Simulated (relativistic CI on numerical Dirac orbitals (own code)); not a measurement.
**Pa54+: q coefficients and field-shift factors**

Method of calculation: Dirac-Coulomb-Breit CI, KLI orbitals optimised for each configuration, derivatives by finite differences, unscaled Slater integrals, QED left out (own radial code, finite nucleus).

CI space (outside the closed core [Ar] 3d10): 4s2.4p6.4d, 4s2.4p6.4f, 4s2.4p5.4d2, 4s2.4p5.4d.4f, 4s.4p6.4d2, 4s.4p6.4d.4f. Double excitations out of closed p, d and f shells are left out; levels of such configurations are missing from the list, as are those of other unlisted configurations, and high levels can miss mixing partners.

With x = (α/α₀)² − 1 an excitation energy changes as ω = ω₀ + qx; K = 2q/ω₀ is the relative enhancement. Terms are leading LS components, so labels can repeat. The field-shift factor is F = δν/δ⟨r²⟩ for the transition from the lowest level.

Lowest level 4s2.4p6.4d 2D_3/2.

```
               Level  ω₀ (cm⁻¹)   q (cm⁻¹)      K  F (GHz/fm²)
   4s2.4p6.4d 2D_5/2     462059     477300   2.07         32.9
 4s2.4p5.4d2 4D°_3/2    1747511     119100  0.136         46.5
 4s2.4p5.4d2 4D°_1/2    1763572     139400  0.158         49.5
 4s2.4p5.4d2 4F°_5/2    1787973     124700  0.139           46
 4s2.4p5.4d2 2G°_7/2    1801373     116900   0.13         42.8
 4s2.4p5.4d2 2P°_3/2    1896088     132200  0.139         47.8
 4s2.4p5.4d2 4D°_5/2    2176295     591600  0.544         77.5
 4s2.4p5.4d2 4G°_9/2    2208944     591700  0.536         73.3
 4s2.4p5.4d2 4F°_7/2    2218385     597500  0.539         76.6
 4s2.4p5.4d2 4D°_3/2    2242037     600700  0.536           80
 4s2.4p5.4d2 4P°_5/2    2246687     597900  0.532         78.7
4s2.4p5.4d2 2H°_11/2    2258719     593500  0.526         73.4
 4s2.4p5.4d2 2G°_7/2    2266253     591700  0.522         78.6
 4s2.4p5.4d2 2S°_1/2    2290943     595500   0.52         79.6
 4s2.4p5.4d2 2F°_7/2    2318825     596900  0.515         81.6
 4s2.4p5.4d2 4D°_5/2    2323264     594200  0.512         80.2
 4s2.4p5.4d2 4S°_3/2    2338703     598800  0.512         81.9
 4s2.4p5.4d2 2G°_9/2    2347663     595500  0.507         80.6
 4s2.4p5.4d2 2F°_5/2    2392231     560300  0.468         90.1
 4s2.4p5.4d2 2D°_3/2    2481045     636700  0.513         56.5
 4s2.4p5.4d2 2P°_1/2    2551244     609200  0.478         67.3
  4s2.4p6.4f 2F°_7/2    2651072     846800  0.639          111
4s2.4p5.4d2 4G°_11/2    2668728  1.062e+06  0.796          105
```

At this charge energies of transitions that change n are usually good to better than 1 %, and those within a shell (Δn = 0) to a few per cent.
